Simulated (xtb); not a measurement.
CH₂N (SMILES C#[NH+]), charge +1, singlet, from a rough starting geometry.

Here is a job for xtb.
```
$ xtb mol.xyz --gfn 2 --chrg 1 --opt vtight --json

# file mol.xyz
4

C     -0.03292707     0.08349876    -0.58853970
N      0.04700862    -0.04332311     0.58999920
H     -0.00211336     0.01252241    -1.61492280
H      0.00365152     0.01443153     1.56096744
```

Q: What does this run give for the HOMO-LUMO gap, total energy at the end of the optimisation?

A: 
- HOMO-LUMO gap = 7.43 eV
- total energy at the end of the optimisation = -150.3251 eV
